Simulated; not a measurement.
Minus the highest occupied eigenvalue as an estimate of the ionisation energy, Eu60+ to Eu62+. The LB94 potential has the -1/r tail that LDA and GGA lack but no energy functional. Method: Dirac Kohn-Sham, LB94 model potential, spin-unpolarised, spherical densities, finite nucleus; Fermi nuclear charge, rms radius 5.1115 fm; computed with a radial shooting solver on a logarithmic mesh with Libxc functionals.

species  configuration   HOMO  -e(HOMO) (eV)  <r> (bohr)  IE, NIST (eV)    kind
Eu60+         [He] 2s1  2s1/2        13732.1      0.0895        13738.6  theory
Eu61+             [He]  1s1/2          55888      0.0222        55865.9  theory
Eu62+              1s1  1s1/2          56908      0.0221        57120.6  theory

Reference values: NIST Atomic Spectra Database (exp. = measured, semi-emp. = semi-empirical, theory = theoretical value adopted there). Spin polarisation and multiplet splitting are left out.

Beside tabulated values, note that spin-unpolarised runs miss the spin-polarisation part of the exchange energy of open shells.

Cost: 3 timed runs behind this took 0.02 s of wall time each, on one thread (processor not recorded).
